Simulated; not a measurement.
The same path of ClGaH3N + H4Si (11 atoms, charge 0, multiplicity 1) was run twice with different band settings. Lost on the way: Ga1–Cl2, Si7–H11. Made: Ga1–Si7, Cl2–H11.

The calculation used an electronic-structure code, RKS PBE-D4/def2-mTZVP.

Relaxed end points:

```xyz
11
Properties=species:S:1:pos:R:3
Ga 0.021 -0.448 -0.063
Cl 0.112 -1.502 1.843
N 1.633 -0.377 -0.913
H 2.497 -0.606 -0.428
H 1.797 0.187 -1.744
H -1.353 -0.027 -0.670
Si 0.095 3.133 1.251
H 0.812 3.570 2.486
H 0.838 3.582 0.034
H -1.296 3.678 1.232
H 0.024 1.633 1.237
```

```xyz
11
Properties=species:S:1:pos:R:3
Ga -0.034 0.565 -0.316
Cl 0.517 -0.465 2.685
N 1.451 0.059 -1.272
H 1.560 -0.861 -1.695
H 2.335 0.562 -1.243
H -1.281 -0.392 -0.402
Si 0.079 2.764 0.678
H -0.222 2.693 2.159
H 1.445 3.379 0.566
H -0.908 3.741 0.108
H 0.237 0.777 2.997
```

Common settings: spring 5.0 eV/Å²; optimiser quadratic models (default); start path through a guess of the saddle point; force threshold 0.03 eV/Å; iteration limit 60; end points relaxed.

| run | movable images | climbing image |
| --- | --- | --- |
| 1 | 9 | yes |
| 2 | 4 | no |

**Question.** What does each run give, and how far can it be trusted?

**Answer.** Run 1: converged after 31 iterations, highest image 1.495 eV above the first end. The profile has 2 maxima (images 2, 6) with wells between them (image 5): this band takes more than one step, which may be the mechanism or a detour left from its start path. A structure lower than the first end lies on the path between it and the top, so the climb from that side starts below the end, which may itself be a saddle point or a shallow side well. Neighbouring images differ by up to 1.5 eV, so the band resolves the path poorly. A vibrational analysis at the climbing image gives one clearly imaginary mode, 615i cm⁻¹: a first-order saddle point.
Run 2: converged after 18 iterations, highest image 1.068 eV above the first end. No image climbed, so the highest image needn't sit at the top of the path.
The orbitals stay closed-shell, which can raise the energy where a bond breaks towards radicals; this wasn't checked here.

Wall-clock times: PBE-D4/def2-mTZVP relaxation (2 runs, 11 atoms), 11 to 39 s each; PBE-D4/def2-mTZVP vibrational analysis, 47 s; PBE-D4/def2-mTZVP path search (2 runs, 11 atoms), 87 s to 5.3 min each. They ran on 4 threads of Arm Neoverse V2. Launch command: `dft run input.yaml --threads 4 --pin off --max-ram 5120MiB --backend cpu --events-out ev --progress --plain --runs-dir out`. Each time covers all that its run computed. The hosts were shared with other jobs. The program was a development build.
